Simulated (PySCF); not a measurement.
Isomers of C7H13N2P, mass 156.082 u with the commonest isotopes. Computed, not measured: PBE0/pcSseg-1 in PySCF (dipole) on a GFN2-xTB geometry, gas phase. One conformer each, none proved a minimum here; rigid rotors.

Problem. Order these by rotational constant A, largest first.
A. `c1pc(nn1C(C)(C)C)C`
B. `[CH3:1][CH2:2][CH2:3][CH2:4][n:5]1[cH:6][p:7][c:8]([CH3:9])[n:10]1` with C1–C2–C3–C4 179°, C2–C3–C4–N5 65°, C3–C4–N5–C6 -99°
C. `Cc1n[nH]c(C(C)(C)C)p1`
D. `[CH3:1][c:2]1[p:3][cH:4][n:5][n:6]1[CH2:7][CH:8]([CH3:9])[CH3:10]` with N5–N6–C7–C8 -94°, N6–C7–C8–C9 62°
E. `[CH3:1][C:2]([CH3:3])([CH3:4])[CH2:5][n:6]1[cH:7][p:8][cH:9][n:10]1` with C2–C5–N6–C7 93°

Solution. E (2662 MHz), C (2416 MHz), D (2200 MHz), A (2109 MHz), B (2017 MHz).

Problem. Order these by out-of-plane moment Σ m c² = (Ia + Ib − Ic)/2, smallest first.
A. `[CH3:1][C:2]([CH3:3])([CH3:4])[CH2:5][n:6]1[cH:7][p:8][cH:9][n:10]1` with C2–C5–N6–C7 93°
B. `[CH3:1][CH2:2][n:3]1[cH:4][p:5][c:6]([N:7]([CH3:8])[CH3:9])[cH:10]1` with C1–C2–N3–C4 89°
C. `[CH3:1][CH2:2][CH2:3][CH2:4][n:5]1[cH:6][p:7][c:8]([CH3:9])[n:10]1` with C1–C2–C3–C4 179°, C2–C3–C4–N5 65°, C3–C4–N5–C6 -99°
D. `c1(pcn(C(C)(C)C)n1)C`
E. `[CH3:1][c:2]1[p:3][cH:4][n:5][n:6]1[CH2:7][CH:8]([CH3:9])[CH3:10]` with N5–N6–C7–C8 -94°, N6–C7–C8–C9 62°
F. `Cc1n[nH]c(C(C)(C)C)p1`

Solution. B (26.47 u·Å²), E (48.62 u·Å²), F (56.75 u·Å²), D (57.29 u·Å²), A (67.76 u·Å²), C (108.20 u·Å²).

Problem. Order these by dipole moment, smallest first.
A. `[CH3:1][C:2]([CH3:3])([CH3:4])[CH2:5][n:6]1[cH:7][p:8][cH:9][n:10]1` with C2–C5–N6–C7 93°
B. `CC1=NNC(C(C)(C)C)=P1`
C. `[CH3:1][c:2]1[p:3][cH:4][n:5][n:6]1[CH2:7][CH:8]([CH3:9])[CH3:10]` with N5–N6–C7–C8 -94°, N6–C7–C8–C9 62°
D. `Cc1nn(C(C)(C)C)cp1`

Solution. B (2.55 D), D (2.71 D), A (2.88 D), C (3.26 D).

```csv
SMILES,point group,Ia (u·Å²),Ib (u·Å²),Ic (u·Å²),κ,μa (D),μb (D),μc (D)
Cc1pcnn1CC(C)C,C1,229.69,677.49,809.94,-0.85,2.68,1.86,0.16
Cc1n[nH]c(C(C)(C)C)p1,C1,209.22,662.50,758.22,-0.89,2.33,1.03,0.05
Cc1nn(C(C)(C)C)cp1,Cs,239.63,624.84,749.88,-0.81,2.71,0.02,0.00
CCn1cpc(N(C)C)c1,C1,238.63,682.57,868.26,-0.79,1.86,2.69,0.71
CCCCn1cpc(C)n1,C1,250.50,821.24,855.34,-0.97,2.34,0.11,0.93
CC(C)(C)Cn1cpcn1,C1,189.83,741.05,795.36,-0.95,2.65,0.96,0.62
```

Cost: 6 timed runs behind this (PBE0/pcSseg-1 NMR shielding; inputs of 23 atoms) took 46 s to 1.7 min of wall time each (median 67 s), on one thread of various Arm Neoverse processors (where recorded). Some hosts were shared with other jobs.
